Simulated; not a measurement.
Reactions of CH$_{7}$B$_{2}$FSi, SMILES `B[SiH2]C(B)F`.

Isolated molecules relaxed with PBE0-D4/def2-TZVP; ΔE leaves out vibrations. CCSD(T)/CBS adds triple-zeta CCSD(T) − MP2 to the extrapolated MP2 energy (def2 sets, frozen cores). DFT in def2-TZVPP. For Ge outer-core shells are correlated without core-valence functions, which leaves a few kJ/mol of doubt a bond. Scalar relativity is left out up to krypton. One conformer a species, not always the lowest. Close contacts that the SMILES don't draw, and that count in the energies: F···B 1.87 Å in `B[SiH2]C(B)F`.

| reaction | r2SCAN-D4 (eV) | HF/CBS(def2) (eV) | PBE0-D4 (eV) | CCSD(T)/CBS(def2) (eV) |
| --- | --- | --- | --- | --- |
| `B[SiH2]C(B)F` + `[CH3][GeH3]` → `B[CH2][GeH3]` + `B[SiH2]CF` | 0.16 | -0.47 | 0.09 | -0.01 |
| `B[SiH2]C(B)F` + `N=CCF` → `BC(=N)CF` + `BC(F)[SiH3]` | -0.01 | -0.56 | -0.02 | -0.11 |
| `B[SiH2]C(B)F` + `C[O][AlH2]` → `[BH2][AlH][O]C` + `BC(F)[SiH3]` | 0.27 | -0.28 | 0.21 | 0.15 |
| `B[SiH2]C(B)F` + CH₃NH₂ → `BNC` + `BC(F)[SiH3]` | -1.77 | -2.21 | -1.77 | -1.83 |

Largest T1 diagnostic: 0.014, for `B[SiH2]C(B)F`.

Wall times of runs on species here (7 to 12 atoms): PBE0-D4/def2-TZVPP single point (11 runs), 0.85 to 3.6 s each; PBE0-D4/def2-TZVP vibrational analysis (10 runs), 25 s to 3.1 min each. They ran on 2 to 4 threads of Arm Neoverse V1 or Arm Neoverse V2 (where recorded). Some hosts were shared with other jobs. The program was a development build.
